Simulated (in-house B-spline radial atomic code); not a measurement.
**Cf: [Xe] 4f14 5d10 5f10 5g1 6s2 6p5 7s2 (an excited or competing configuration)**

Method: Dirac-Hartree-Fock, average of configuration, Fermi nucleus of rms radius 5.84348 fm. Calculated with a B-spline radial code for spherical atoms.

Effective charges: Z_r = [3n² - l(l+1)]/(2<r>) from the radius, Z_e = n√(-2ε) from the energy, and Slater's rules. Values are occupation-weighted means over j. An effective charge above Z reflects the relativistic contraction of the inner shells.

| shell | electrons | ε (eV) | <r> (bohr) | Z_r | Z_e | Slater |
| --- | --- | --- | --- | --- | --- | --- |
| 1s | 2 | -135990 | 0.0124 | 120.96 | 99.97 | 97.70 |
| 2s | 2 | -26236 | 0.05115 | 117.31 | 87.83 | 93.85 |
| 2p | 6 | -21818 | 0.04843 | 103.25 | 80.09 | 93.85 |
| 3s | 2 | -6852.7 | 0.1335 | 101.13 | 67.33 | 86.75 |
| 3p | 6 | -5609.1 | 0.1382 | 90.48 | 60.91 | 86.75 |
| 3d | 10 | -4408.9 | 0.1279 | 82.07 | 54.00 | 76.85 |
| 4s | 2 | -1863.9 | 0.2885 | 83.18 | 46.82 | 70.25 |
| 4p | 6 | -1446.6 | 0.3105 | 74.07 | 41.25 | 70.25 |
| 4d | 10 | -995.14 | 0.3238 | 64.85 | 34.21 | 58.85 |
| 4f | 14 | -563.33 | 0.3156 | 57.04 | 25.74 | 47.45 |
| 5s | 2 | -448.12 | 0.5943 | 63.10 | 28.70 | 40.35 |
| 5p | 6 | -311.33 | 0.6664 | 54.77 | 23.92 | 40.35 |
| 5d | 10 | -155.67 | 0.7789 | 44.29 | 16.91 | 26.85 |
| 6s | 2 | -76.226 | 1.314 | 41.09 | 14.20 | 11.25 |
| 6p | 5 | -41.171 | 1.623 | 32.66 | 10.44 | 11.25 |
| 5f | 10 | -20.907 | 1.141 | 27.60 | 6.20 | 16.85 |
| 7s | 2 | -11.224 | 3.581 | 20.53 | 6.36 | 2.70 |
| 5g | 1 | -0.54425 | 27.5 | 1.00 | 1.00 | - |

The least bound orbital is 5g9/2 at -0.5443 eV, and it is also the most diffuse (<r> = 27.5 bohr). The part-filled 6p shell lies below the filled 7s shell in orbital energy.

Spin-orbit splittings of the orbital energies (j = l + 1/2 above j = l - 1/2 when positive): 2p 5271 eV, 3p 1246 eV, 3d 241.4 eV, 4p 339 eV, 4d 61.22 eV, 4f 16.57 eV, 5p 85.28 eV, 5d 13.04 eV, 6p 14.54 eV, 5f 1.702 eV, 5g 2.032e-07 eV.

For the 1s electron the small component carries 14.8 % of the norm, the zero-frequency Breit interaction raises the level by 639.2 eV, self-energy by 455.3 eV, and vacuum polarisation lowers it by 125.2 eV.

Run time: the run behind this took 5.7 s of wall time on one thread (processor not recorded).
